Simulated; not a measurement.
Harmonic frequencies (cm⁻¹) at PBE0-D4/def2-TZVP from the program: 91, 243, 257, 358, 433, 612, 659, 724, 781, 865, 906, 954, 964, 1013, 1072, 1075, 1190, 1212, 1257, 1274, 1318, 1342, 1356, 1407, 1462, 1491, 1758, 3051, 3079, 3087, 3097, 3141, 3232.

(1) Which molecule is it?
A. `FC1=CCCC1F`
B. `F[C@H]1C=CC[C@@H]1F`
C. `OC(F)(C(F)F)C(F)F`
D. `FC1(F)CCC1`

## Answers

(1) A.

Wall-clock times of runs on species here: PBE0-D4/def2-TZVP vibrational analysis (4 runs), 85 s to 5.1 min each. They ran on 4 to 5 threads of AMD EPYC 7R13 or Arm Neoverse V2 (where recorded), plus one NVIDIA H100 GPU for one of the runs. Some shared hosts and GPUs; development build.
